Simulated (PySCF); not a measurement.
# A survey of ²⁹Si NMR shifts

PySCF 2.14.0 with density-fitted response routines calculation with coordinates at the GFN2-xTB level and PBE0/pcSseg-1 with gauge-including orbitals; one conformer, no solvent, averaged over atoms made equivalent by symmetry, fast rotation or ring inversion, no relativistic terms.

Shieldings were converted by a linear fit to measured shifts: ²⁹Si (scatter 8.9 ppm rms, 25.8 ppm with the 6 outliers that the fit left out vs TMS, solution or neat liquid). Occasional misses reach two or three times the rms, and more in compound classes unlike the fitted ones.

Give the ²⁹Si shifts of `C[Si@@H](F)S[SiH2]F`, `[SiH3]O[C@]1(CCl)CCO1`, `O[Si](O)(CCl)C1CC1`, `[SiH3]N[SiH2][SiH2]N([SiH3])[SiH2]Cl`, `FC(F)(F)OC1(O[SiH3])CC1`, `N#C[Si@H]([SiH3])OCO[SiH3]`, `CO[Si@H]1[SiH2][Si@@H](O[SiH3])[SiH2]1`, `O=C[Si]([SiH3])([SiH3])[SiH2]O[SiH3]`.

Answers


```tsv
compound	environment	δ (ppm)
[CH3:1][Si@@H:2]([F:3])[S:4][SiH2:5][F:6]	Si2: silicon bonded to C, F, S, H	13.7
[CH3:1][Si@@H:2]([F:3])[S:4][SiH2:5][F:6]	Si5: silicon bonded to F, S, 2 H	-1.9
[SiH3]O[C@]1(CCl)CCO1	silicon bonded to O, 3 H	-44.2
O[Si](O)(CCl)C1CC1	silicon bonded to 2 C, 2 O	-25.3
[SiH3:1][NH:2][SiH2:3][SiH2:4][N:5]([SiH3:6])[SiH2:7][Cl:8]	Si7: silicon bonded to Cl, N, 2 H	-24.8
[SiH3:1][NH:2][SiH2:3][SiH2:4][N:5]([SiH3:6])[SiH2:7][Cl:8]	Si4: silicon bonded to N, Si, 2 H	-47.7
[SiH3:1][NH:2][SiH2:3][SiH2:4][N:5]([SiH3:6])[SiH2:7][Cl:8]	Si6: silicon bonded to N, 3 H	-47.7
[SiH3:1][NH:2][SiH2:3][SiH2:4][N:5]([SiH3:6])[SiH2:7][Cl:8]	Si1: silicon bonded to N, 3 H	-50.6
[SiH3:1][NH:2][SiH2:3][SiH2:4][N:5]([SiH3:6])[SiH2:7][Cl:8]	Si3: silicon bonded to N, Si, 2 H	-54.8
FC(F)(F)OC1(O[SiH3])CC1	silicon bonded to O, 3 H	-36.4
[N:1]#[C:2][Si@H:3]([SiH3:4])[O:5][CH2:6][O:7][SiH3:8]	Si8: silicon bonded to O, 3 H	-39.2
[N:1]#[C:2][Si@H:3]([SiH3:4])[O:5][CH2:6][O:7][SiH3:8]	Si3: silicon bonded to C, O, Si, H	-45.1
[N:1]#[C:2][Si@H:3]([SiH3:4])[O:5][CH2:6][O:7][SiH3:8]	Si4: silicon bonded to Si, 3 H	-96.8
[CH3:1][O:2][Si@H:3]1[SiH2:4][Si@@H:5]([O:6][SiH3:7])[SiH2:8]1	Si3: silicon bonded to O, 2 Si, H, in a 4-membered ring	10.5
[CH3:1][O:2][Si@H:3]1[SiH2:4][Si@@H:5]([O:6][SiH3:7])[SiH2:8]1	Si5: silicon bonded to O, 2 Si, H, in a 4-membered ring	4.0
[CH3:1][O:2][Si@H:3]1[SiH2:4][Si@@H:5]([O:6][SiH3:7])[SiH2:8]1	Si7: silicon bonded to O, 3 H	-43.5
[CH3:1][O:2][Si@H:3]1[SiH2:4][Si@@H:5]([O:6][SiH3:7])[SiH2:8]1	Si4/8: silicon bonded to 2 Si, 2 H, in a 4-membered ring (×2)	-82.8
[O:1]=[CH:2][Si:3]([SiH3:4])([SiH3:5])[SiH2:6][O:7][SiH3:8]	Si6: silicon bonded to O, Si, 2 H	-25.7
[O:1]=[CH:2][Si:3]([SiH3:4])([SiH3:5])[SiH2:6][O:7][SiH3:8]	Si8: silicon bonded to O, 3 H	-42.5
[O:1]=[CH:2][Si:3]([SiH3:4])([SiH3:5])[SiH2:6][O:7][SiH3:8]	Si3: silicon bonded to C, 3 Si	-79.6
[O:1]=[CH:2][Si:3]([SiH3:4])([SiH3:5])[SiH2:6][O:7][SiH3:8]	Si4/5: silicon bonded to Si, 3 H (×2)	-99.2
```

Timing: 8 timed runs behind this (PBE0/pcSseg-1 NMR shielding; inputs of 12 to 21 atoms) needed 41 s to 1.8 min of wall time each (median 76 s), on one thread of various AMD EPYC, Arm Neoverse and Intel Xeon processors. The hosts were shared with other jobs, which can slow a run.
